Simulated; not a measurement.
Values are calculated unless marked as measured or tabulated.
The uranium ion U3+, configuration [Xe] 4f14 5d10 5f3 6s1 6p6 6d1 (not the ground configuration).

Level of theory: Dirac Kohn-Sham, PBEsol, spin-unpolarised, spherical densities, finite nucleus; open shells are shared between the two j in proportion to 2j + 1; Fermi nuclear charge, rms radius 5.8571 fm (a radial shooting solver on a logarithmic mesh with Libxc functionals).

Energy parts (eV):
| part | energy |
|---|---|
| total | -763410.86 |
| kinetic | 933313.26 |
| electron-nucleus | -1966453.28 |
| Hartree | 282534.80 |
| exchange-correlation | -12805.64 |

Orbitals (lengths in bohr, moments of r in powers of bohr):
| orbital | occ. | eigenvalue (eV) | <r> | small-component weight |
|---|---|---|---|---|
| 1s1/2 | 2 | -115636.1 | 0.01366 | 1.27e-01 |
| 2s1/2 | 2 | -21620.86 | 0.05657 | 3.00e-02 |
| 2p1/2 | 2 | -20873.90 | 0.04577 | 3.02e-02 |
| 2p3/2 | 4 | -17049.14 | 0.05600 | 2.55e-02 |
| 3s1/2 | 2 | -5477.737 | 0.1473 | 1.03e-02 |
| 3p1/2 | 2 | -5132.676 | 0.1383 | 1.03e-02 |
| 3p3/2 | 4 | -4251.566 | 0.1567 | 8.89e-03 |
| 3d3/2 | 4 | -3695.837 | 0.1351 | 8.78e-03 |
| 3d5/2 | 6 | -3516.935 | 0.1405 | 8.44e-03 |
| 4s1/2 | 2 | -1415.108 | 0.3202 | 3.73e-03 |
| 4p1/2 | 2 | -1258.664 | 0.3184 | 3.64e-03 |
| 4p3/2 | 4 | -1028.867 | 0.3549 | 3.11e-03 |
| 4d3/2 | 4 | -777.1911 | 0.3517 | 2.90e-03 |
| 4d5/2 | 6 | -734.9021 | 0.3627 | 2.77e-03 |
| 4f5/2 | 6 | -404.0946 | 0.3521 | 2.43e-03 |
| 4f7/2 | 8 | -393.0777 | 0.3575 | 2.38e-03 |
| 5s1/2 | 2 | -335.0237 | 0.6679 | 1.20e-03 |
| 5p1/2 | 2 | -274.0996 | 0.6946 | 1.11e-03 |
| 5p3/2 | 4 | -219.6160 | 0.7736 | 9.26e-04 |
| 5d3/2 | 4 | -129.8933 | 0.8666 | 7.35e-04 |
| 5d5/2 | 6 | -121.7917 | 0.8945 | 6.95e-04 |
| 6s1/2 | 1 | -73.1160 | 1.457 | 3.00e-04 |
| 6p1/2 | 2 | -55.0659 | 1.612 | 2.45e-04 |
| 6p3/2 | 4 | -45.5129 | 1.817 | 1.94e-04 |
| 5f5/2 | 1.28571 | -29.2753 | 1.353 | 3.23e-04 |
| 5f7/2 | 1.71429 | -28.3455 | 1.383 | 3.11e-04 |
| 6d3/2 | 0.4 | -24.2289 | 2.424 | 1.08e-04 |
| 6d5/2 | 0.6 | -23.3170 | 2.503 | 1.02e-04 |
| 7s1/2 | 0 | -22.6283 | 3.218 | 7.03e-05 |
| 7p1/2 | 0 | -17.9181 | 3.687 | 5.48e-05 |
| 7p3/2 | 0 | -16.0493 | 4.061 | 4.65e-05 |

The highest occupied level is 6d5/2 at -23.317 eV. Summed over all electrons, <r^2> = 55.28 bohr^2, which gives a Langevin (diamagnetic) susceptibility term of -43.8 x 10^-6 cm^3/mol.

Run on one thread of a shared host, so times are rough (Arm Neoverse V2): 0.22 s of CPU time, 0.22 s wall, 15 iterations on 2297 mesh points.
